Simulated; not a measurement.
Two isomers of C3H8OSi: A = `C[SiH]1CCO1`, B = `OC1([SiH3])CC1`.

Isolated molecules relaxed with PBE0-D4/def2-TZVP; ΔE leaves out vibrations. CBS: MP2 limit from def2 TZ/QZ plus the TZ coupled-cluster correction, frozen cores. DFT in def2-TZVPP. B3LYP here is the variant with VWN-RPA as its local correlation; programs differ in this. One conformer a species, not always the lowest.

Problem. Which is lower in electronic energy at CCSD(T)/CBS, and by how much? (Best estimate.)

Solution. The calculation gave: A, by 206.6 kJ/mol.

Problem. Give E(B) − E(A) in kJ/mol with r2SCAN-D4, ωB97M-V, B3LYP, CCSD/def2-TZVPP, B3LYP-D4, PBE-D4, PBE0-D4. (Estimate.)

Solution. Computed: r2SCAN-D4 204.6, ωB97M-V 205.7, B3LYP 203.4, CCSD/def2-TZVPP 206.0, B3LYP-D4 202.6, PBE-D4 193.5, PBE0-D4 199.3. None reverses the order clearly.

Largest T1 diagnostic: 0.011.

From PBE to PBE0 (25 % exact exchange), in def2-TZVPP and without D4, E(B) − E(A) moves by +5.7 kJ/mol.

Wall times of runs on species here (13 atoms): PBE-D4/def2-TZVPP single point (2 runs), 1.8 to 2.8 s each; CCSD(T)/def2-TZVPP single point (2 runs), 1.8 to 3.7 min each. They ran on 4 threads of Arm Neoverse V1 or Intel Xeon Platinum 8488C. The hosts were shared with other jobs. The program was a development build.
